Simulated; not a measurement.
The titanium ion Ti+, configuration [Ne] 3s2 3p5 3d2 4s1 4d1 (not the ground configuration).

All-electron calculation, Dirac Kohn-Sham, PBE, spin-unpolarised, spherical densities, finite nucleus; open shells are shared between the two j in proportion to 2j + 1; Fermi nuclear charge, rms radius 3.5921 fm. Program: a radial shooting solver on a logarithmic mesh with Libxc functionals.

Energy parts (hartree):
| part | energy |
|---|---|
| total | -851.54736 |
| kinetic | 859.89230 |
| electron-nucleus | -2012.74049 |
| Hartree | 342.57944 |
| exchange-correlation | -41.27861 |

Orbitals (lengths in bohr, moments of r in powers of bohr; r(max) is where P^2 peaks; r(90%) holds 90 % of the orbital's charge):
orbital,occ.,eigenvalue (hartree),<r>,r(max),r(90%)
1s1/2,2,-179.7000,0.06958,0.04555,0.124
2s1/2,2,-20.46550,0.3246,0.2688,0.505
2p1/2,2,-17.20897,0.2878,0.2179,0.474
2p3/2,4,-16.99634,0.2905,0.2201,0.478
3s1/2,2,-2.95359,0.9921,0.8641,1.48
3p1/2,1.66667,-2.08509,1.053,0.8883,1.61
3p3/2,3.33333,-2.05964,1.060,0.8944,1.62
3d3/2,0.8,-0.74270,1.295,0.9244,2.17
3d5/2,1.2,-0.74043,1.298,0.9262,2.17
4s1/2,1,-0.52045,2.881,2.523,4.23
4p1/2,0,-0.35464,3.437,2.969,5.10
4p3/2,0,-0.35216,3.457,2.987,5.13
5s1/2,0,-0.16830,6.579,6.197,9.37
4d3/2,0.4,-0.15782,5.351,4.666,8.00
4d5/2,0.6,-0.15765,5.357,4.672,8.00

The highest occupied level is 4d5/2 at -4.290 eV. The configuration is held as typed, so some empty levels lie below it. The density falls to 0.001 e/bohr^3 at r = 4.79 bohr. Summed over all electrons, <r^2> = 56.20 bohr^2, which gives a Langevin (diamagnetic) susceptibility term of -44.5 x 10^-6 cm^3/mol.

Cost: the calculation behind this took 0.09 s on one thread (processor not recorded).
